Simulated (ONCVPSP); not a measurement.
# Pseudopotential generation for silicon (Si): ONCV, PBE, non-relativistic.

ONCVPSP 4.0.1 input, shortened (lines: element, Z, core and valence counts, functional; n l f; lmax; l rc ep ncon nbas qcut; lloc lpopt rc5 dvloc0; l nproj debl; icmod fcfact rcfact), PBE, non-relativistic:

```
  Si 14.00    3    2        4      upf
    1    0    2.00
    2    0    2.00
    2    1    6.00
    3    0    2.00
    3    1    2.00
    2
    0    1.65    0.00    5    8    4.00
    1    1.50    0.00    4    7    4.80
    2    1.40    0.02    3    5    5.90
    2    5    1.40    0.00
    0    2    1.10
    1    2    3.20
    2    0    3.40
    0    0.00    0.00
```

All-electron outer shells of the reference configuration (PBE, non-relativistic, ld1.x):

```
shell  level (eV)  outermost node (bohr)  outermost maximum (bohr)
   2s     -138.84                   0.15                      0.45
   2p      -95.59                      –                      0.39
   3s      -10.77                   0.72                      1.80
   3p       -4.09                   0.72                      2.17
```

What the tests gave:

| Quantity | Value |
| --- | --- |
| Cutoffs needed | 8.7 Ha and 58 Ha (the cutoffs (Ha) at which the residual kinetic energy of the hardest occupied pseudo-wave falls to 1 and 0.1 mHa per electron) The cutoffs count occupied waves only; projector 2 of the p channel, the hardest unoccupied one, needs 88 Ha at the loose tolerance. |
| Ghost test | no bound ghost flagged; GHOST(+) flagged for s at 86.1 eV |
| Largest excitation error | +61 meV (all-electron minus pseudo) for 3s1 3p0, out of 4 test configurations |

Generation and tests took about 1.9 s on one core of a shared server CPU.
